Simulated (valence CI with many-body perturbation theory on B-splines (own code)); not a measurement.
Values are calculated unless marked as measured or tabulated.
## Basis-set convergence for Cf LXVI

Method: relativistic CI+MBPT: five valence electrons over a frozen Dirac-Fock core [Ar] 3d10, radial functions for each j: 9 s, 9 p, 8 d, 6 f, 3 g, 1 h, with the one-electron correlation potential Σ1 (screened to all orders), the two-electron term Σ2, the three-electron term Σ3, Breit, model QED; selected single and double excitations, second order for the rest, scaled by the run's own slope (own B-spline code, finite nucleus).

No measured spectrum was set against this ion. As an estimate, large intervals hold to a few tenths of a per cent, small ones and those within an open d or f shell to about a per cent. Among the levels kept, up to 620 cm⁻¹ of a level comes from second order outside the variational space, and about a tenth of that is noise between levels of different J, which matters for small intervals.

The reference run has the lowest level (4s^2 4p1/2^2 4p3/2) J=3/2 and an ionisation energy of 4576.16 eV. Its largest variational space holds 19998 state functions.

Levels are named by their leading jj configuration (3d3/2^4 stands for four electrons in 3d with j = 3/2), which in mixed levels can hold well under half, so a name can repeat and another be missing. Letters in brackets count levels of one name in rising energy.

Changed runs:
A. basis 6 s, 6 p, 5 d, 3 f, 1 g
B. basis 5 s, 5 p, 4 d, 2 f

Excitation energies of the reference run in cm⁻¹, and shifts in cm⁻¹:

```csv
Level,Reference,A,B
(4s^2 4p1/2^2 4d3/2) J=3/2,1960410,+140,+977
(4s^2 4p1/2^2 4d5/2) J=5/2,2756030,+200,+1189
(4s^2 4p1/2 4p3/2^2) J=3/2,3463570,-220,-742
(4s^2 4p1/2 4p3/2^2) J=5/2,3525680,-66,-151
(4s^2 4p1/2 4p3/2^2) J=1/2,3609670,-2.8,+101
(4s 4p1/2^2 4p3/2^2) J=5/2,4820870,-220,-701
(4s^2 4p1/2^2 4f5/2) J=5/2,4888670,+922,+3839
(4s 4p1/2^2 4p3/2^2) J=1/2,5006380,-61,-60
(4s 4p1/2^2 4p3/2^2) J=3/2,5021410,-95,-131
(4s^2 4p1/2^2 4f7/2) J=7/2,5134190,+1060,+4119
(4s^2 4p1/2 4p3/2 4d3/2) J=5/2 [a],5409350,-98,+38
(4s^2 4p1/2 4p3/2 4d3/2) J=3/2 [a],5420730,-134,-81
Ionisation energy (eV),4576.16,-0.06,-0.20
```

Timing: 3 timed runs behind this took 29 to 59 s of wall time each, on one thread of Arm Neoverse V2. The hosts were shared with other jobs.
